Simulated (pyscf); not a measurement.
Thermochemistry of product channels of F–N•–F + F–Ge:–F [singlet] on the doublet surface, in eV, from ωB97M-D3(BJ)/def2-TZVP energies (ideal gas, 1 atm, RRHO with modes under 100 cm⁻¹ raised to 100, one conformer, R ln 2 for chiral ones without a mode under 150 cm⁻¹). PySCF, gas phase, ωB97X-D3(BJ)/def2-SVP geometries.

```csv
products,ΔE,ΔH(298 K),ΔG(298 K),ΔG(600 K)
F–Ge•(F)–F + :N–F [triplet],[?],-0.05,-0.03,-0.02
F–N•–Ge(F)(F)–F,[?],-2.01,-1.53,-1.06
```

Task: What belongs in the gaps?

Result: 
- F–Ge•(F)–F + :N–F [triplet], ΔE: -0.04
- F–N•–Ge(F)(F)–F, ΔE: -2.07

These are energies of the channels, which say nothing of barriers. Elements up to Kr have no core potential and no relativistic terms here.
